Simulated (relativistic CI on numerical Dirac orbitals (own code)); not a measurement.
# Slater and spin-orbit integrals, Bh87+

Computed by Dirac-Coulomb-Breit CI, KLI orbitals optimised for each configuration, QED by a radiative potential, unscaled Slater integrals (own radial code, finite nucleus).

Slater integrals F^k, G^k are unscaled and averaged over j, outside the closed core [Ne]; ζ comes from projecting the Hamiltonian with its Breit term on Σ l·s of the shell.

- 3s2 3p6 3d2: F^2(3d,3d) = 961870, F^4(3d,3d) = 621660, ζ(3d) = 1.353e+06 cm⁻¹; <r>(3d) = 0.1062, <r^2>(3d) = 0.01305 (bohr units).
- 3s2 3p5 3d3: ζ(3p) = 1.1966e+07, F^2(3d,3d) = 961310, F^4(3d,3d) = 621280, F^2(3p,3d) = 837530, G^1(3p,3d) = 888030, G^3(3p,3d) = 590740, ζ(3d) = 1.3471e+06 cm⁻¹; <r>(3p) = 0.1153, <r^2>(3p) = 0.01561, <r>(3d) = 0.1063, <r^2>(3d) = 0.01307 (bohr units).
- 3s 3p6 3d3: F^2(3d,3d) = 961250, F^4(3d,3d) = 621240, G^2(3s,3d) = 749730, ζ(3d) = 1.3521e+06 cm⁻¹; <r>(3s) = 0.1109, <r^2>(3s) = 0.01424, <r>(3d) = 0.1063, <r^2>(3d) = 0.01307 (bohr units).

Question: Give the Racah parameters of the d shell in 3s2 3p6 3d2.

Answer: B = F²/49 − 5F⁴/441 = 12582 cm⁻¹ and C = 35F⁴/441 = 49338 cm⁻¹.

Averages of the first 10 configurations, taken without configuration mixing, which lowers the lowest level and can move excited configurations by several eV; other configurations of the list can lie among them:

```
 Configuration  Parity  States  Average energy above the lowest level (eV)
   3s2 3p6 3d2    even      45                                       513.5
   3s2 3p5 3d3     odd     720                                      1972.1
    3s 3p6 3d3    even     240                                      3864.7
 3s2 3p6 3d 4s    even      20                                      4972.9
 3s2 3p6 3d 4p     odd      60                                      5706.8
 3s2 3p6 3d 4d    even     100                                      6294.9
3s2 3p5 3d2 4s     odd     540                                      6417.1
 3s2 3p6 3d 4f     odd     140                                      6571.5
3s2 3p5 3d2 4p    even    1620                                      7151.6
   3s2 3p6 4s2    even       1                                      9491.7
```

Time and hardware: the run behind this took 1.4 s of wall time on one thread of Arm Neoverse N1. The host was shared, so the time is rough.
